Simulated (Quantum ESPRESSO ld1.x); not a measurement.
The table gives one normalised radial function P(r) = r R(r) of Rn2+ in [Hg] 6p4 (r in bohr). Method: scalar-relativistic Kohn-Sham, PW91, spin-unpolarised, spherical densities, point nucleus; computed with ld1.x of Quantum ESPRESSO 7.5.

| r | P |
|---|---|
| 0.0009134 | 0.0000 |
| 0.001063 | 0.0000 |
| 0.001228 | 0.0000 |
| 0.00143 | 0.0000 |
| 0.001664 | 0.0001 |
| 0.001922 | 0.0001 |
| 0.002238 | 0.0001 |
| 0.002605 | 0.0002 |
| 0.003033 | 0.0003 |
| 0.003502 | 0.0005 |
| 0.004077 | 0.0007 |
| 0.004746 | 0.0010 |
| 0.005482 | 0.0015 |
| 0.006382 | 0.0022 |
| 0.007429 | 0.0033 |
| 0.00858 | 0.0048 |
| 0.009988 | 0.0071 |
| 0.01163 | 0.0104 |
| 0.01343 | 0.0149 |
| 0.01563 | 0.0216 |
| 0.0182 | 0.0311 |
| 0.02102 | 0.0434 |
| 0.02447 | 0.0611 |
| 0.02849 | 0.0847 |
| 0.0329 | 0.1135 |
| 0.0383 | 0.1515 |
| 0.04459 | 0.1974 |
| 0.05149 | 0.2468 |
| 0.05994 | 0.3019 |
| 0.06978 | 0.3537 |
| 0.08124 | 0.3925 |
| 0.09382 | 0.4059 |
| 0.1092 | 0.3818 |
| 0.1272 | 0.3065 |
| 0.1468 | 0.1826 |
| 0.171 | 0.0023 |
| 0.199 | -0.2070 |
| 0.2298 | -0.3976 |
| 0.2676 | -0.5439 |
| 0.3115 | -0.5871 |
| 0.3598 | -0.5047 |
| 0.4188 | -0.2855 |
| 0.4876 | 0.0383 |
| 0.5631 | 0.3874 |
| 0.6555 | 0.7311 |
| 0.7631 | 0.9838 |
| 0.8813 | 1.0999 |
| 1.026 | 1.0855 |
| 1.194 | 0.9564 |
| 1.379 | 0.7712 |
| 1.606 | 0.5576 |
| 1.869 | 0.3643 |
| 2.176 | 0.2135 |
| 2.513 | 0.1152 |
| 2.926 | 0.0526 |
| 3.406 | 0.0206 |
| 3.934 | 0.0072 |
| 4.58 | 0.0020 |
| 5.332 | 0.0004 |
| 6.157 | 0.0001 |
| 7.168 | 0.0000 |

Which n and l does it have? It may be an empty orbital.

Answer. n = 5, l = 2: the number of nodes gives n - l - 1 = 2, the rise at small r (about r^(l+1), flatter next to the nucleus through relativity) gives l, and the extent must fit the shell. The curve is that of 5d. 5d: eigenvalue -66.122 eV, 2 radial nodes at r = 0.171, 0.480 bohr, <r> = 1.07 bohr, 90 % of the charge inside 1.58 bohr.

The run behind this needed 0.77 s on one thread (processor not recorded).
